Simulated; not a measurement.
At4+, 81 electrons, occupied as [Hg] 6p1.

All-electron calculation, scalar-relativistic Kohn-Sham, PBE, spin-polarised, spherical densities, finite nucleus; open shells are filled with parallel spins first (spin-orbit coupling, left out, can overturn this in heavy ions); Fermi nuclear charge, rms radius 5.5391 fm. Program: a radial shooting solver on a logarithmic mesh with Libxc functionals.

Energy parts (eV):
| part | energy |
|---|---|
| total | -621956.89 |
| kinetic | 710051.22 |
| electron-nucleus | -1554590.89 |
| Hartree | 233732.22 |
| exchange-correlation | -11149.44 |

Orbitals (lengths in bohr, moments of r in powers of bohr):
orbital  occ.  eigenvalue (eV)      <r>   <1/r>
1s up       1        -95900.09  0.01529   107.2
1s down     1        -95900.07  0.01529   107.2
2s up       1        -17422.40  0.06431   25.21
2s down     1        -17422.39  0.06431   25.21
2p up       3        -14830.66  0.05883   21.86
2p down     3        -14830.65  0.05883   21.86
3s up       1        -4283.198   0.1659   9.337
3s down     1        -4283.182   0.1659   9.337
3p up       3        -3547.472   0.1685   8.373
3p down     3        -3547.454   0.1685   8.373
3d up       5        -2829.672   0.1528   7.834
3d down     5        -2829.655   0.1528   7.834
4s up       1        -1041.223   0.3633   4.040
4s down     1        -1041.196   0.3633   4.040
4p up       3        -800.1462   0.3884   3.613
4p down     3        -800.1172   0.3884   3.613
4d up       5        -531.1949   0.4063   3.255
4d down     5        -531.1624   0.4063   3.255
4f up       7        -236.9747   0.4176   2.883
4f down     7        -236.9382   0.4176   2.884
5s up       1        -228.5431   0.7884   1.742
5s down     1        -228.4623   0.7884   1.742
5p up       3        -158.9604   0.8938   1.500
5p down     3        -158.8719   0.8934   1.501
5d up       5         -81.4318    1.110   1.180
5d down     5         -81.2188    1.106   1.183
6s up       1         -58.2747    1.813  0.7128
6s down     1         -57.3683    1.808  0.7165
6p up       1         -42.5304    2.172  0.5864
6p down     0         -41.5136    2.174  0.5867
6d up       0         -25.8594    2.959  0.4287
6d down     0         -24.9492    2.969  0.4259
7s up       0         -24.8017    3.639  0.3549
5f up       0         -22.8550    2.315  0.5508
5f down     0         -21.9994    2.303  0.5561

The highest occupied level is 6p up at -42.530 eV. Spin moment in Bohr magnetons: 1. The spin density at the nucleus is -8.970 e/bohr^3 (1s -0.681, 2s 0.238, 3s 0.239, 4s 0.108, 5s 0.333, 6s -9.208). The density falls to 0.001 e/bohr^3 at r = 3.48 bohr. For comparison, the ionisation energy in NIST's Atomic Spectra Database is 50.390 eV (semi-empirical). In exact Kohn-Sham theory the highest level is minus the ionisation energy, but local and semilocal functionals leave it too shallow, through self-interaction and a potential that decays too fast; potentials with the right tail come closer. The electron density at the nucleus is 3.807e+06 e/bohr^3 (large components only).

Run on one thread of a shared host, so times are rough (Arm Neoverse N1): 0.43 s of CPU time, 0.43 s wall, 15 iterations on 2266 mesh points.
